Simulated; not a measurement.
The numbers below are computed, except where a source is named.
All-electron atom: Pu in [Rn] 5f6 7s2 (the NIST ground configuration). Code: a radial shooting solver on a logarithmic mesh with Libxc functionals. Model: Dirac Kohn-Sham, PBE, spin-unpolarised, spherical densities, finite nucleus; open shells fill j = l - 1/2 first; Fermi nuclear charge, rms radius 5.8948 fm.

Normalised radial functions P(r) = r R(r) (large component), r in bohr:

```
   r/bohr * 5d3/2, o 6s1/2, + 5f5/2 (the largest magnitude, 1.29, reaches the edge; | marks zero, & curves that meet)
 0.000862                             &o
 0.001197                             & o
 0.001648                             & o
 0.002269                             & o
 0.003125                             &  o
 0.004339                             &  o
 0.005975                             &  o
 0.008228                             & o
  0.01133                             &o
  0.01573                             &*
  0.02166                           o + *
  0.02983                         o   +  *
  0.04108                         o   +     *
  0.05703                            o|+       *
  0.07853                             | + o      *
   0.1082                             |   + o *
   0.1489                             *o     +
   0.2068                  *   o      |        +
   0.2847              *        o     |       +
   0.3921                           * | +  o
     0.54                     +       |           o     *
   0.7496             +               o                          *
    1.032          + o                |                   *
    1.422        o    +               |        *
    1.958                 o+          | *
    2.718                       + o   *
    3.743                          + o*
    5.154                            +&
    7.098                            +&
    9.853                             &
    13.57                             &
```

5d3/2: eigenvalue -110.47 eV, 2 radial nodes at r = 0.149, 0.405 bohr, <r> = 0.829 bohr, 90 % of the charge inside 1.21 bohr. 6s1/2: eigenvalue -48.318 eV, 5 radial nodes at r = 0.0148, 0.0613, 0.158, 0.346, 0.749 bohr, <r> = 1.42 bohr, 90 % of the charge inside 2.03 bohr. 5f5/2: eigenvalue -2.088 eV, 1 radial node at r = 0.416 bohr, <r> = 1.43 bohr, 90 % of the charge inside 2.38 bohr.

The run behind this took 0.2 s of wall time on one thread (processor not recorded).
